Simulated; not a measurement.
The numbers below are computed, except where a source is named.
All-electron atom: Th22+ in [Xe] 4f14 (the NIST ground configuration). Code: a radial shooting solver on a logarithmic mesh with Libxc functionals. Model: non-relativistic Kohn-Sham, TPSS, spin-polarised, spherical densities, point nucleus; meta-GGA in the generalised Kohn-Sham scheme; relativity is left out, which matters for an element this heavy.

Radial electron density D(r) = 4 pi r^2 rho(r):

r (bohr)  D(r) (e/bohr)
0.001227          7.980
0.001598          12.66
0.002081          19.68
0.002709          29.80
0.003556          44.11
0.00463           61.72
0.006029          81.61
0.007851          100.5
0.01022           113.5
0.01331           116.6
0.01733           111.4
0.02257           108.3
0.02939           120.7
0.03827           147.8
0.04983           166.0
0.06489           155.4
0.08517           139.8
0.1109            153.1
0.1444            157.2
0.188             118.7
0.2448            102.7
0.3188            115.6
0.4151            84.00
0.5406            39.09
0.7039            22.69
0.9166            11.06
1.193             2.116
1.554            0.1183
2.024          0.001402

D(r) has 4 maxima, at r = 0.0126, 0.0515, 0.131, 0.314 bohr, and minima at 0.0215, 0.0859, 0.232 bohr, inside which lie 1.92, 11.33, 30.99 electrons.

Run time: the calculation behind this took 0.19 s (wall time) on one thread (processor not recorded).
